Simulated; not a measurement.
Reaction (ligand exchange at the Si–S bond): `C[Si](F)([SiH3])S` + H–F → `C[Si](F)(F)[SiH3]` + H₂S

Calculated with an electronic-structure code (gas phase, PBE0-D4/def2-TZVP geometries, no zero-point term in ΔE). CCSD(T)/CBS is the MP2 limit (def2-TZVPP, def2-QZVPP) plus CCSD(T) − MP2 in def2-TZVPP, frozen cores. This one scheme is used for every species. Functionals use def2-TZVPP. B3LYP here is the variant with VWN-RPA as its local correlation; programs differ in this. One conformer a species, not always the lowest.

`C[Si](F)([SiH3])S`:

Z-matrix (Å, degrees):
```
C
Si 1 1.856
H 1 1.092 2 110.7
H 1 1.093 2 110.3 3 120.1
H 1 1.093 2 110.5 3 -120.3
F 2 1.608 1 108.2 3 -177.2
Si 2 2.341 1 115.4 3 -56.9
S 2 2.133 1 106.4 3 64.5
H 7 1.488 2 109.3 1 171.7
H 7 1.488 2 111.7 1 -67.6
H 7 1.487 2 109.1 1 52.9
H 8 1.344 2 94.9 1 -170.9
```

H–F:

Cartesian coordinates in Å:
```
F -0.386 0.111 -0.223
H 0.386 -0.111 0.223
```

`C[Si](F)(F)[SiH3]`:

Z-matrix (Å, degrees):
```
C
Si 1 1.847
H 1 1.093 2 110.8
H 1 1.093 2 110.2 3 119.9
H 1 1.092 2 110.8 3 -120.3
F 2 1.598 1 108.6 3 -177.3
F 2 1.598 1 108.6 3 -62.5
Si 2 2.345 1 116.4 3 60.1
H 8 1.488 2 109.6 1 59.6
H 8 1.488 2 109.6 1 -59.5
H 8 1.486 2 110.4 1 -180.0
```

H₂S:

```xyz
3

S    -0.092   -0.605    0.095
H     0.602    0.097   -0.812
H    -0.510    0.508    0.716
```

```
             level  ΔE (kcal/mol)  difference from CCSD(T)/CBS
            PBE-D4          -16.5                          2.6
         r2SCAN-D4          -19.8                         -0.7
           PBE0-D4          -17.1                          2.0
          B3LYP-D4          -20.3                         -1.2
           ωB97X-V          -20.5                         -1.4
           ωB97M-V          -20.2                         -1.1
            B2PLYP          -21.6                         -2.5
               PBE          -18.1                          1.0
            r2SCAN          -20.2                         -1.1
              PBE0          -18.5                          0.6
             B3LYP          -22.8                         -3.7
     HF/def2-TZVPP          -26.1                         -7.0
    MP2/def2-TZVPP          -18.4                          0.7
SCS-MP2/def2-TZVPP          -20.5                         -1.4
   CCSD/def2-TZVPP          -21.2                         -2.1
CCSD(T)/def2-TZVPP          -20.0                         -0.9
     HF/def2-QZVPP          -26.7                         -7.6
    MP2/def2-QZVPP          -18.0                          1.1
SCS-MP2/def2-QZVPP          -20.2                         -1.1
      HF/CBS(def2)          -26.7                         -7.6
     MP2/CBS(def2)          -17.4                          1.7
    CCSD/CBS(def2)          -20.3                         -1.2
       CCSD(T)/CBS          -19.1                            0
```

Largest T1 diagnostic among the species: 0.012.

In def2-TZVPP, CCSD(T) changes the Hartree–Fock value by +6.0 kcal/mol (the triples alone add +1.2 kcal/mol) and MP2 changes it by +7.7 kcal/mol. The D4 term adds +2.5 kcal/mol with B3LYP and +1.4 kcal/mol with PBE0; it sums over pairs of atoms, weighted by their polarisabilities, and B3LYP, whose exchange is more repulsive, gets the larger term.

CCSD(T)/CBS has its own doubt, a few kJ/mol and more with outer-core shells, so smaller differences from it don't rank the levels.

Wall-clock times of runs on species here (2 to 12 atoms): B97M-V/def2-TZVPP single point (3 runs), 0.45 to 9 s each on 2 to 4 threads; PBE0-D4/def2-TZVPP single point (4 runs), 0.15 to 3.8 s each on 2 to 4 threads; r2SCAN-D4/def2-TZVPP single point (4 runs), 0.45 to 5.5 s each on 2 to 4 threads; CCSD(T)/def2-QZVPP single point (2 runs), 0.75 to 8 s each on 2 threads; PBE0-D4/def2-TZVP relaxation (4 runs), 0.6 to 48 s each on 2 to 4 threads; CCSD(T)/def2-TZVPP single point (4 runs), 0.25 s to 3.6 min each on 2 to 4 threads. They ran on Arm Neoverse V1 or Arm Neoverse V2 (where recorded). Some hosts were shared with other jobs. The program was a development build.
